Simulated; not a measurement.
## Nudged elastic band run: BCl2H3OS

Input file:

```yaml
crystal:
  periodic: [false, false, false]
  atoms:
    - { symbol: B, position_ang: [-0.067449, -0.440675, 0.198534] }
    - { symbol: O, position_ang: [-0.545454, -0.933262, 1.352042] }
    - { symbol: H, position_ang: [-1.499496, -0.795839, 1.449564] }
    - { symbol: Cl, position_ang: [1.670478, -0.575614, -0.118227] }
    - { symbol: Cl, position_ang: [-1.132453, 0.260821, -1.045115] }
    - { symbol: S, position_ang: [0.438498, 2.622895, 1.663031] }
    - { symbol: H, position_ang: [0.951229, 2.77017, 0.41522] }
    - { symbol: H, position_ang: [1.509848, 1.899306, 2.075853] }
basis:
  gaussian: { orbitals: cc-pVDZ }
hamiltonian:
  xc: b3lyp
  dispersion: d4
neb:
  order_check: false
  images: 5
  f_tol: 0.05
  max_iterations: 60
  final_atoms:
    - { symbol: B, position_ang: [0.19079986, 0.54457169, 0.15284462] }
    - { symbol: O, position_ang: [-0.04112739, -0.13287493, 1.72854094] }
    - { symbol: H, position_ang: [-0.79899154, -0.7471868, 1.68480381] }
    - { symbol: Cl, position_ang: [1.60440708, -0.38742954, -0.49438558] }
    - { symbol: Cl, position_ang: [-1.42841179, 0.19176029, -0.64869752] }
    - { symbol: S, position_ang: [0.40258691, 2.38137652, 0.50241028] }
    - { symbol: H, position_ang: [1.72568413, 2.32241667, 0.80380768] }
    - { symbol: H, position_ang: [-0.32974625, 0.6351681, 2.26157777] }
  initial_path:
    images:
      - { positions_ang: [[-0.067449, -0.440675, 0.198534], [-0.545454, -0.933262, 1.352042], [-1.499496, -0.795839, 1.449564], [1.670478, -0.575614, -0.118227], [-1.132453, 0.260821, -1.045115], [0.438498, 2.622895, 1.663031], [0.951229, 2.77017, 0.41522], [1.509848, 1.899306, 2.075853]] }
      - { positions_ang: [[-0.00279452, -0.30997582, 0.14023426], [-0.42156881, -0.59995719, 1.48602516], [-1.37606225, -0.59613052, 1.61590618], [1.73776826, -0.41748975, -0.28408174], [-1.18894994, 0.13465044, -1.08528054], [0.4527916, 2.42184692, 1.32532662], [1.08630869, 2.52465956, 0.85769048], [1.03770797, 1.65019835, 1.93508159]] }
      - { positions_ang: [[0.06185996, -0.17927663, 0.08193452], [-0.29768361, -0.26665237, 1.62000831], [-1.2526285, -0.39642204, 1.78224837], [1.80505852, -0.2593655, -0.44993648], [-1.24544688, 0.00847987, -1.12544608], [0.46708519, 2.22079884, 0.98762224], [1.22138838, 2.27914913, 1.30016096], [0.56556794, 1.40109071, 1.79431017]] }
      - { positions_ang: [[0.12651444, -0.04857745, 0.02363478], [-0.17379842, 0.06665244, 1.75399147], [-1.12919476, -0.19671357, 1.94859055], [1.87234878, -0.10124124, -0.61579122], [-1.30194382, -0.11769069, -1.16561162], [0.48137879, 2.01975076, 0.64991785], [1.35646807, 2.03363869, 1.74263144], [0.09342792, 1.15198306, 1.65353876]] }
      - { positions_ang: [[0.14794291, 0.14913893, 0.06670473], [-0.12957474, 0.00014331, 1.74550796], [-1.01912702, -0.38020464, 1.86066164], [1.78303488, -0.19663734, -0.57532267], [-1.34409981, -0.01454036, -0.99330692], [0.45511483, 2.14029268, 0.60074866], [1.47954009, 2.12989802, 1.42969018], [-0.04763014, 0.97971141, 1.85621843]] }
      - { positions_ang: [[0.16937138, 0.34685531, 0.10977467], [-0.08535107, -0.06636581, 1.73702445], [-0.90905928, -0.56369572, 1.77273273], [1.69372098, -0.29203344, -0.53485412], [-1.3862558, 0.08860996, -0.82100222], [0.42885087, 2.2608346, 0.55157947], [1.60261211, 2.22615734, 1.11674893], [-0.18868819, 0.80743975, 2.0588981]] }
      - { positions_ang: [[0.19079986, 0.54457169, 0.15284462], [-0.04112739, -0.13287493, 1.72854094], [-0.79899154, -0.7471868, 1.68480381], [1.60440708, -0.38742954, -0.49438558], [-1.42841179, 0.19176029, -0.64869752], [0.40258691, 2.38137652, 0.50241028], [1.72568413, 2.32241667, 0.80380768], [-0.32974625, 0.6351681, 2.26157777]] }
```

Command:

```bash
$ dft run input.yaml --threads 2 --pin off --max-ram 3072MiB --backend cpu --events-out ev --progress --plain --runs-dir out
```

Output, in part (warnings, iteration lines, the closing report on the highest movable image, with atoms numbered from 0):

```
NEB end point (image 0): max|allowed force component| = 1.553e-2 eV/Å (the criterion of neb.relax_end_points is 1.000e-2)
NEB end point (image 6): max|allowed force component| = 1.160e-2 eV/Å (the criterion of neb.relax_end_points is 1.000e-2)
NEB iter   1: max|band force component| = 6.426e1 eV/Å  barrier→ = 13.9441 eV  barrier← = 13.3118 eV  Δτ_max = 0.1946 Å  (181 SCF iters)
NEB iter   2: max|band force component| = 4.067e1 eV/Å  barrier→ = 9.1641 eV  barrier← = 8.5318 eV  Δτ_max = 0.2000 Å  (164 SCF iters)
NEB iter   3: max|band force component| = 1.994e1 eV/Å  barrier→ = 3.8656 eV  barrier← = 3.2333 eV  Δτ_max = 0.1996 Å  (156 SCF iters)
NEB iter   4: max|band force component| = 9.208e0 eV/Å  barrier→ = 1.7233 eV  barrier← = 1.0910 eV  Δτ_max = 0.2000 Å  (159 SCF iters)
NEB iter   5: max|band force component| = 3.093e0 eV/Å  barrier→ = 1.6264 eV  barrier← = 0.9940 eV  Δτ_max = 0.2000 Å  (164 SCF iters)
NEB iter   6: max|band force component| = 4.786e0 eV/Å  barrier→ = 1.5929 eV  barrier← = 0.9605 eV  Δτ_max = 0.1013 Å  (151 SCF iters)
NEB iter   7: max|band force component| = 2.676e0 eV/Å  barrier→ = 1.3658 eV  barrier← = 0.7334 eV  Δτ_max = 0.1007 Å  (146 SCF iters)
NEB iter   8: max|band force component| = 2.296e0 eV/Å  barrier→ = 0.9978 eV  barrier← = 0.3654 eV  Δτ_max = 0.1014 Å  (141 SCF iters)
NEB iter   9: max|band force component| = 9.463e-1 eV/Å  barrier→ = 0.9231 eV  barrier← = 0.2908 eV  Δτ_max = 0.1990 Å  (140 SCF iters)
NEB iter  10: max|band force component| = 1.339e0 eV/Å  barrier→ = 0.8421 eV  barrier← = 0.2098 eV  Δτ_max = 0.0998 Å  (140 SCF iters)
NEB iter  11: max|band force component| = 7.906e-1 eV/Å  barrier→ = 0.8144 eV  barrier← = 0.1821 eV  Δτ_max = 0.0998 Å  (143 SCF iters)
NEB iter  12: max|band force component| = 1.238e0 eV/Å  barrier→ = 0.8049 eV  barrier← = 0.1726 eV  Δτ_max = 0.0500 Å  (144 SCF iters)
NEB iter  13: max|band force component| = 6.389e-1 eV/Å  barrier→ = 0.8022 eV  barrier← = 0.1698 eV  CI = image 5  Δτ_max = 0.1000 Å  (147 SCF iters)
NEB iter  14: max|band force component| = 7.861e-1 eV/Å  barrier→ = 0.8928 eV  barrier← = 0.2604 eV  CI = image 5  Δτ_max = 0.2000 Å  (147 SCF iters)
NEB iter  15: max|band force component| = 7.927e-1 eV/Å  barrier→ = 1.1656 eV  barrier← = 0.5333 eV  CI = image 5  Δτ_max = 0.1003 Å  (153 SCF iters)
NEB iter  16: max|band force component| = 4.669e-1 eV/Å  barrier→ = 1.1889 eV  barrier← = 0.5565 eV  CI = image 5  Δτ_max = 0.1257 Å  (139 SCF iters)
NEB iter  17: max|band force component| = 2.545e-1 eV/Å  barrier→ = 1.2175 eV  barrier← = 0.5851 eV  CI = image 5  Δτ_max = 0.0712 Å  (150 SCF iters)
NEB iter  18: max|band force component| = 2.293e-1 eV/Å  barrier→ = 1.2042 eV  barrier← = 0.5718 eV  CI = image 5  Δτ_max = 0.0486 Å  (131 SCF iters)
NEB iter  19: max|band force component| = 1.652e-1 eV/Å  barrier→ = 1.1926 eV  barrier← = 0.5602 eV  CI = image 5  Δτ_max = 0.0448 Å  (123 SCF iters)
NEB iter  20: max|band force component| = 1.213e-1 eV/Å  barrier→ = 1.1849 eV  barrier← = 0.5526 eV  CI = image 5  Δτ_max = 0.0283 Å  (135 SCF iters)
NEB iter  21: max|band force component| = 9.343e-2 eV/Å  barrier→ = 1.1817 eV  barrier← = 0.5494 eV  CI = image 5  Δτ_max = 0.0203 Å  (133 SCF iters)
NEB iter  22: max|band force component| = 6.044e-2 eV/Å  barrier→ = 1.1802 eV  barrier← = 0.5479 eV  CI = image 5  Δτ_max = 0.0163 Å  (134 SCF iters)
NEB iter  23: max|band force component| = 3.329e-2 eV/Å  barrier→ = 1.1795 eV  barrier← = 0.5471 eV  CI = image 5  Δτ_max = 0.0000 Å  (260 SCF iters)
Total energy: -38657.60056861 eV, -1420.6406178337 hartree
Atom 0 at     0.153638     0.272566     0.201291 Å, force    -0.003934    -0.003915     0.012994 eV/Å
Atom 1 at    -0.078016    -0.163593     1.639922 Å, force    -0.032599     0.020126    -0.034921 eV/Å
Atom 2 at    -0.944793    -0.597473     1.730947 Å, force     0.013717    -0.023717     0.023390 eV/Å
Atom 3 at     1.685761    -0.385573    -0.495716 Å, force     0.001324    -0.002211     0.000845 eV/Å
Atom 4 at    -1.361344     0.078979    -0.799057 Å, force     0.007131     0.003639    -0.001244 eV/Å
Atom 5 at     0.310236     2.264510     0.778919 Å, force     0.004497    -0.000929     0.006312 eV/Å
Atom 6 at     1.630380     2.215321     1.100109 Å, force    -0.003028     0.001938    -0.000740 eV/Å
Atom 7 at    -0.070660     1.123065     1.834488 Å, force     0.012894     0.005069    -0.006635 eV/Å
Dipole moment:    -0.124677     0.174469     0.623886 e Å
```

It converged. A vibrational analysis at the climbing image gives one clearly imaginary mode, 1199i cm⁻¹: a first-order saddle point. The orbitals stay closed-shell, which can raise the energy where a bond breaks towards radicals; this wasn't checked here.

Final band (atoms are numbered from 1 in the order of the input):

```tsv
image	path coordinate (Å)	energy (eV)	S6–H8 (Å)	B1–S6 (Å)	O2–H8 (Å)
0	0.00	0.00	1.36	3.43	3.57
1	0.72	0.00	1.36	3.46	3.29
2	1.44	0.01	1.36	3.53	2.86
3	2.15	0.03	1.36	3.39	2.52
4	2.87	0.34	1.36	2.74	1.99
5	3.59	1.18	1.60	2.08	1.30
6	4.49	0.63	2.58	1.88	0.98
```

Time of the run: 4.7 min on 2 threads of Arm Neoverse V2, with other jobs on the host, peak memory 0.23 GiB.
